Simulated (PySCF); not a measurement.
## What settings do to a single point of [OsO2(OH)3]+

The sound run of [OsO2(OH)3]+ (singlet) uses PySCF 2.14.0, RKS TPSS, Os def2-SVP with ECP60, O def2-SVP, H def2-SVP; non-relativistic Hamiltonian with scalar-relativistic core potentials where named; density fitting; no spin-orbit coupling, grid (50, 194), threshold 1e-8 Eh and 55 cycles, at the relaxed geometry:

```xyz
9

Os    0.0000    0.0000   -0.2044
O     0.0000    0.0000    1.5580
O     0.0000    0.0000   -1.9436
O     1.8609   -0.1347   -0.2343
H     2.2804   -0.1643    0.6634
O    -0.8138    1.6789   -0.2343
H    -0.9979    2.0570    0.6634
O    -1.0471   -1.5442   -0.2343
H    -1.2825   -1.8927    0.6634
```

There Os1 has a Mulliken charge of 1.28 e and the dipole about the centre of mass is 4.03 D. Each run below changes one thing and starts from free metal ions and neutral atoms unless it says otherwise; with 55 cycles, smearing, a level shift and second-order steps follow where DIIS fails, and their cycles count. Energy shifts count from the sound run.

| change | outcome | cycles | energy shift (eV) | largest force component (eV/Å) | charge on Os1 (e) | dipole about the centre of mass (D) |
| --- | --- | --- | --- | --- | --- | --- |
| grid (99, 590) | converged | 15 | 0.0382 | 0.01 | 1.28 | 4.02 |
| spin (2S) set to 12, limit 76 cycles | not converged | 76 | – | – | – | – |
| charge changed by +4, spin kept, limit 57 cycles | not converged | 57 | – | – | – | – |
| threshold 1e-06 | converged | 14 | 0.0001 | 0.03 | 1.27 | 4.00 |

(1) How does the run with this change end: start from a density of up to 30 smeared cycles (not counted)?

Forces carry noise of the integration grid, about 0.01 to 0.03 eV/Å.

No frequency check is given that shows the relaxed geometry to be a minimum.

## Answers

(1) outcome converged, cycles 11, energy shift (eV) 0.0000, largest force component (eV/Å) 0.01, charge on Os1 (e) 1.28, dipole about the centre of mass (D) 4.03.

Timing: 7 timed runs behind this (inputs of 9 atoms; 2 unconverged or failed) lasted 8.5 to 98 s of wall time each (median 33 s), on 2 threads of Arm Neoverse V2. The hosts were shared with other jobs, which can slow a run.
